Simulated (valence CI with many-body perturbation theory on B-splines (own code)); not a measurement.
## Level structure of Pa40+

Method: configuration interaction combined with many-body perturbation theory (CI+MBPT): five valence electrons over a frozen Dirac-Fock core [Kr] 4d10, a basis of 7 s, 7 p, 7 d, 7 f, 4 g, 2 h functions for each j, with the one-electron correlation potential Σ1 (screened to all orders), the two-electron term Σ2, the three-electron term Σ3, Breit, model QED; selected single and double excitations, second order for the rest, scaled by the run's own slope (own B-spline code, finite nucleus).

No measured spectrum was set against this ion. As an estimate, large intervals hold to a few tenths of a per cent, small ones and those within an open d or f shell to about a per cent. Among the levels kept, up to 950 cm⁻¹ of a level comes from second order outside the variational space, and about a tenth of that is noise between levels of different J, which matters for small intervals. Only levels of the ground parity were solved; by the run's estimate the other parity begins above the list, which can be wrong where configurations are misplaced.

Levels 1 to 45 of 194, with energies above the lowest level, (4f5/2^5) J=5/2. "Leading %" is the weight of the configuration and term that name the level; weights of strongly mixed levels are sums over their largest components and can fall short. In the jj column 3d3/2^4 stands for four electrons in 3d with j = 3/2. Lifetimes count E1, E2, E3, M1 and M2 decay at the calculated energies, and are blank where another channel may lead or the interval is too uncertain; long ones can be off by a factor of two.

```
No.  Configuration  Term     J  E (cm⁻¹)  Leading %  Lifetime  Second component              Leading jj
  1            4f5   4G°   5/2       0.0         36                25 % 4f5 6H°          4f5/2^5 (90 %)
  2            4f5   6H°   7/2     72951         51   56.5 μs      33 % 4f5 4G°    4f5/2^4 4f7/2 (91 %)
  3            4f5   6H°   5/2     84660         32   62.4 μs      15 % 4f5 6F°    4f5/2^4 4f7/2 (86 %)
  4            4f5   6F°   3/2     90691         39    106 μs      34 % 4f5 4F°    4f5/2^4 4f7/2 (94 %)
  5            4f5   6F°   1/2    101260         50   12.7 ms      32 % 4f5 4D°    4f5/2^4 4f7/2 (85 %)
  6            4f5   6H°   9/2    109180         44    464 μs      14 % 4f5 4I°    4f5/2^4 4f7/2 (72 %)
  7            4f5   2L°  15/2    114180         26                21 % 4f5 4M°    4f5/2^4 4f7/2 (96 %)
  8            4f5   6H°  11/2    123150         24   11.1 ms      23 % 4f5 4I°    4f5/2^4 4f7/2 (80 %)
  9            4f5   4I°  13/2    128850         23   23.5 ms      18 % 4f5 4L°    4f5/2^4 4f7/2 (83 %)
 10            4f5   6F°   7/2    129570         32    193 μs      18 % 4f5 4F°    4f5/2^4 4f7/2 (64 %)
 11            4f5   6F°   9/2    149770         20    481 μs      17 % 4f5 4G°    4f5/2^4 4f7/2 (67 %)
 12            4f5   6F°   5/2    165700         28   79.5 μs      20 % 4f5 4P°    4f5/2^4 4f7/2 (55 %)
 13            4f5   4G°  11/2    171320         29    635 μs      17 % 4f5 2H°    4f5/2^4 4f7/2 (60 %)
 14            4f5   4I°   9/2    182330         31   26.3 μs      18 % 4f5 6H°  4f5/2^3 4f7/2^2 (80 %)
 15            4f5   6H°   5/2    183640         24   21.8 μs      21 % 4f5 2F°  4f5/2^3 4f7/2^2 (82 %)
 16            4f5   4P°   3/2    187980         24    134 μs      21 % 4f5 6P°    4f5/2^4 4f7/2 (60 %)
 17            4f5   4M°  15/2    189480         33   63.5 μs      29 % 4f5 4I°  4f5/2^3 4f7/2^2 (93 %)
 18            4f5   4F°   3/2    192210         46   38.8 μs      21 % 4f5 6F°  4f5/2^3 4f7/2^2 (78 %)
 19            4f5   4K°  11/2    192270         35   51.2 μs      33 % 4f5 6H°  4f5/2^3 4f7/2^2 (73 %)
 20            4f5   6H°  13/2    195770         38   69.4 μs      35 % 4f5 4L°  4f5/2^3 4f7/2^2 (79 %)
 21            4f5   2P°   1/2    200500         58   32.6 μs      34 % 4f5 6F°  4f5/2^3 4f7/2^2 (83 %)
 22            4f5   4H°   7/2    205090         30   36.3 μs      26 % 4f5 2G°  4f5/2^3 4f7/2^2 (71 %)
 23            4f5   4M°  17/2    206110         55   72.4 μs      19 % 4f5 4L°  4f5/2^3 4f7/2^2 (98 %)
 24            4f5   4G°   7/2    214050         40   43.7 μs      15 % 4f5 6H°  4f5/2^3 4f7/2^2 (81 %)
 25            4f5   6F°   9/2    222980         30   57.2 μs      26 % 4f5 4I°  4f5/2^3 4f7/2^2 (62 %)
 26            4f5   4L°  15/2    225980         51    108 μs      23 % 4f5 4K°  4f5/2^3 4f7/2^2 (93 %)
 27            4f5   4H°   9/2    226730         31   93.6 μs      29 % 4f5 4G°  4f5/2^3 4f7/2^2 (89 %)
 28            4f5   2D°   5/2    227020         24   39.3 μs      19 % 4f5 2F°  4f5/2^3 4f7/2^2 (58 %)
 29            4f5   4M°  19/2    228760         37   4.80 ms      32 % 4f5 2N°  4f5/2^3 4f7/2^2 (91 %)
 30            4f5   2N°  21/2    232700         46    1.57 s      27 % 4f5 4M°  4f5/2^3 4f7/2^2 (95 %)
 31            4f5   4H°  11/2    233350         25    123 μs      22 % 4f5 4I°  4f5/2^3 4f7/2^2 (85 %)
 32            4f5   4P°   3/2    235670         34   73.3 μs      16 % 4f5 2D°  4f5/2^3 4f7/2^2 (76 %)
 33            4f5   2M°  17/2    236330         47   24.7 ms      28 % 4f5 2L°  4f5/2^3 4f7/2^2 (96 %)
 34            4f5   4K°  13/2    236760         54    128 μs      28 % 4f5 2K°  4f5/2^3 4f7/2^2 (91 %)
 35            4f5   4I°  13/2    240290         32   88.3 μs      28 % 4f5 2K°  4f5/2^3 4f7/2^2 (93 %)
 36            4f5   6P°   7/2    241400         31    117 μs      30 % 4f5 4D°  4f5/2^3 4f7/2^2 (57 %)
 37            4f5   4F°   5/2    244070         38   74.6 μs      36 % 4f5 4G°  4f5/2^3 4f7/2^2 (82 %)
 38            4f5   4F°   9/2    248940         26   50.4 μs      19 % 4f5 2G°  4f5/2^3 4f7/2^2 (85 %)
 39            4f5   2I°  11/2    250100         27   67.7 μs      23 % 4f5 6F°  4f5/2^3 4f7/2^2 (53 %)
 40            4f5   2K°  15/2    258940         36    109 μs      24 % 4f5 4I°  4f5/2^3 4f7/2^2 (82 %)
 41            4f5   4G°   5/2    259900         35   31.9 μs      30 % 4f5 6P°  4f5/2^3 4f7/2^2 (85 %)
 42            4f5   4G°   7/2    264500         26   47.6 μs      17 % 4f5 4H°  4f5/2^3 4f7/2^2 (71 %)
 43            4f5   2H°  11/2    267990         46   64.8 μs      18 % 4f5 4I°  4f5/2^3 4f7/2^2 (84 %)
 44            4f5   2D°   3/2    270000         24   76.9 μs      18 % 4f5 6P°  4f5/2^3 4f7/2^2 (90 %)
 45            4f5   4F°   7/2    271410         18    264 μs      16 % 4f5 2G°  4f5/2^3 4f7/2^2 (76 %)
```

Where two levels of one J and parity lie close, their mixing, g and order are uncertain.

The ionisation energy to 4f4 5I_4 of the next ion comes out as 1831.6 eV (NIST: 1830 ± 90 eV (theoretical)). All 194 levels together are meant to be complete up to 664790 cm⁻¹.

Time and hardware: the calculation behind this took 6 min of wall time on one thread of Intel Xeon at 2.3 GHz. The host was shared, so the time is rough.
